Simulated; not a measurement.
Reactions of C$_{2}$H$_{6}$Zn (`C[CH2][ZnH]`).

Computed with an electronic-structure code on PBE0-D4/def2-TZVP structures; ΔE is electronic, products minus reactants. CCSD(T)/CBS is the MP2 limit (def2-TZVPP, def2-QZVPP) plus CCSD(T) − MP2 in def2-TZVPP, frozen cores. This one scheme is used for every species. Elements past krypton have def2 core potentials. For Ga, In outer-core shells are correlated without core-valence functions, which leaves a few kJ/mol of doubt a bond. Scalar relativity is left out up to krypton. Each species was taken in one conformer, which may not be the lowest.

| reaction | MP2/CBS(def2) (eV) |
| --- | --- |
| `C[CH2][ZnH]` + `S=CS` → `CCSC=S` + `[ZnH2]` | 0.10 |
| `C[CH2][ZnH]` + `[OH][InH][F]` → `[CH3][In]([OH])[F]` + `[CH3][ZnH]` | -0.64 |
| `C[CH2][ZnH]` + `BS` → `B[S][ZnH]` + `CC` | -1.35 |
| `C[CH2][ZnH]` + `B[SiH2]O` → `B[SiH2]OCC` + `[ZnH2]` | 0.65 |
| `C[CH2][ZnH]` + `BNC` → `B[N](C)[ZnH]` + `CC` | -0.56 |
| `C[CH2][ZnH]` + H₂ → `[CH3][ZnH]` + CH₄ | -0.89 |
| `C[CH2][ZnH]` + `[SH][GaH2]` → `[ZnH][S][GaH2]` + `CC` | -1.52 |
| `C[CH2][ZnH]` + `N[SiH](S)Cl` → `CN[SiH](S)Cl` + `[CH3][ZnH]` | 0.18 |
| `C[CH2][ZnH]` + `NCF` → `FC[NH][ZnH]` + `CC` | -0.57 |
| `C[CH2][ZnH]` + NH₃ → `N[CH2][ZnH]` + CH₄ | 0.43 |

Task: Give the CCSD(T)/CBS values in the same order. (Best estimate.)

Result: the program gave: 0.09, -0.58, -1.34, 0.55, -0.56, -0.92, -1.50, 0.17, -0.57, 0.40 eV.

Largest T1 diagnostic: 0.018, for `S=CS`.

Wall-clock times of runs on species here (2 to 14 atoms): PBE0-D4/def2-TZVPP single point (24 runs), 0.05 to 4.2 s each; PBE0-D4/def2-TZVP vibrational analysis (19 runs), 0.15 s to 3.8 min each. They ran on 2 to 4 threads of various AMD EPYC, Arm Neoverse and Intel Xeon processors (where recorded). Some hosts were shared, so the times are rough. The program was a development build.
